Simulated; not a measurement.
All values below come from frozen-core CCSD(T)/cc-pVTZ // B3LYP-D3(BJ)/def2-TZVP run with an electronic-structure code.

Input:
```yaml
crystal:
  periodic: [false, false, false]
  atoms:
    - { symbol: B, position_ang: [0.201238, 1.155268, -0.32494] }
    - { symbol: N, position_ang: [-0.996461, 1.231549, 0.268762] }
    - { symbol: B, position_ang: [-0.638182, -0.183338, 0.289749] }
    - { symbol: B, position_ang: [0.930078, -0.234846, -0.494499] }
    - { symbol: H, position_ang: [-1.31034, -1.043782, 0.751736] }
    - { symbol: H, position_ang: [1.813667, -0.924851, -0.84203] }
basis:
  gaussian: { orbitals: cc-pVTZ }
correlation:
  method: ccsd_t
```

Output:

```
WARN dft: RAYON_NUM_THREADS=2 ignored (pool sized by the plan → 2); use --threads N
Functional definition: HF
866 factors; integrals over basis functions are off by at most 1.1e-3 eV
mean field evaluation 1: about -3523.6838 eV, gradient 3.7e1 eV
mean field evaluation 2: about -3523.6839 eV, gradient 3.7e1 eV
mean field evaluation 4: about -3527.3710 eV, gradient 4.4e0 eV
mean field evaluation 8: about -3527.4674 eV, gradient 1.8e-1 eV
mean field evaluation 16: about -3527.4588 eV, gradient 1.1e0 eV
mean field -3527.46764016 eV, -129.6320447725 hartree, gradient 3.2e-6 eV, S^2 0.000000; 0 other end points of the search recorded, 0 dependent functions left out
4 core orbitals not correlated
reference -3527.46764016 eV, -129.6320447725 hartree; 8, 8 occupied and 136, 136 virtual orbitals, 866 factors
second order -12.90296543 eV of doubles, -0.00000000 eV of singles
cycle   1  -12.97542470 eV  change   -7.2e-2 eV  update   1.0e-1
cycle   2  -13.39303042 eV  change   -4.2e-1 eV  update   3.3e-2
cycle   3  -13.49403714 eV  change   -1.0e-1 eV  update   1.7e-2
cycle   4  -13.48379690 eV  change    1.0e-2 eV  update   4.9e-3
cycle   5  -13.48263815 eV  change    1.2e-3 eV  update   2.5e-3
cycle   6  -13.48287344 eV  change   -2.4e-4 eV  update   8.3e-4
cycle   7  -13.48252850 eV  change    3.4e-4 eV  update   3.3e-4
cycle   8  -13.48255049 eV  change   -2.2e-5 eV  update   1.5e-4
cycle   9  -13.48257758 eV  change   -2.7e-5 eV  update   5.6e-5
cycle  10  -13.48255726 eV  change    2.0e-5 eV  update   2.3e-5
cycle  11  -13.48256360 eV  change   -6.3e-6 eV  update   9.0e-6
perturbative correction -0.75152353 eV, -0.0276179802 hartree
Total energy: -3541.70172729 eV, -130.1551378262 hartree
```

Cost: very roughly 28 core-seconds.
